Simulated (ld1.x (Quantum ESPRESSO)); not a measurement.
**Md: one change to an RRKJ potential, before and after**

ld1.x (Quantum ESPRESSO) 7.5 input, shortened:

```
&input
   title='Md', zed=101., rel=1, dft='PZ', iswitch=3,
   config='[Rn] 5f13 6d0 7s2 7p0'
 /
 &inputp
   pseudotype=2, tm=.false., lloc=0,
   nlcc=.false.
 /
4
6P  2  1   6.00   0.00  2.25  2.25  0.0
6D  3  2   0.00   0.00  3.10  3.10  0.0
5F  4  3  13.00   0.00  1.45  1.45  0.0
6S  1  0   2.00   0.00  1.40  1.40  0.0
 &test
   configts(1)='5f13 6s2 6p6 6d0 7s2 7p0'
 /
```

Occupied shells without a wave of their own: 7s. They enter only through the test configuration that unscreens the potential.

Change: wave 6p (bound): rc 2.25 bohr becomes 6p (bound): rc 3.34 bohr.

Cutoffs: the cutoffs (Ry, on a coarse ladder) from which the occupation-weighted sum of valence levels, in a spherical-Bessel basis at the reference potential, stays within 10 and 1 mRy of its value at 400 Ry; they do not see the model core or the augmentation charge, which bear on the density cutoff. Errors are all-electron minus pseudo energies relative to the spin-unpolarised reference configuration.

What does the change do?

The potential gets neither clearly harder nor softer (120 Ry and 160 Ry → 120 Ry and 160 Ry); the f channel sets the loose cutoff, while the largest relative change is in p, which becomes softer; of the 9 tests that both files solve, the error grows in 1 and shrinks in 1 by more than 15 % and 0.3 meV (median size 104.6 → 105.9 meV); neither file shows a bound ghost.

```tsv
quantity	base	changed
cutoff, loose	120 Ry	120 Ry
cutoff, tight	160 Ry	160 Ry
loose cutoff by channel (10 mRy a level)	p 12 Ry, f 100 Ry, s 70 Ry	p 10 Ry, f 100 Ry, s 70 Ry
bound ghosts	none	none
largest miss of a reference level, eV	0.09	0.09
error for 5f13 6s2 6p6 6d0 7s1 7p0, meV [ΔE 7.09 eV]	-125	-125
error for 5f13 6s2 6p6 6d0 7s0 7p0, meV [ΔE 20.14 eV]	-327	-333
error for 5f12 6s2 6p6 6d0 7s0 7p0, meV [ΔE 48.36 eV]	-410	-461
error for 5f13 6s2 6p6 6d1 7s1 7p0, meV [ΔE 3.75 eV]	-92	-92
error for 5f13 6s2 6p6 6d0 7s1.5 7p0, meV [ΔE 2.83 eV]	-54	-54
error for 5f12 6s2 6p6 6d1 7s2 7p0, meV [ΔE 6.98 eV]	+66	+48
error for 5f13 6s2 6p6 6d0 7s0 7p1, meV [ΔE 11.88 eV]	-219	-366
error for 5f13 6s2 6p6 6d0 7s2 7p0 (spin-polarised), meV [ΔE -0.13 eV]	+105	+106
error for 5f13 6s2 6p6 6d0 7s1 7p0 (spin-polarised), meV [ΔE 6.76 eV]	-14	-15
```

Base: The 7s level has no wave, so the channel is fitted at the deeper level alone: the likely source of the large errors. Changed file: The 7s level has no wave, so the channel is fitted at the deeper level alone: the likely source of the large errors.

Cost: of two timed runs behind this, the shorter needed 4.1 s of wall time and the longer 4.3 s, on one thread (processor not recorded).
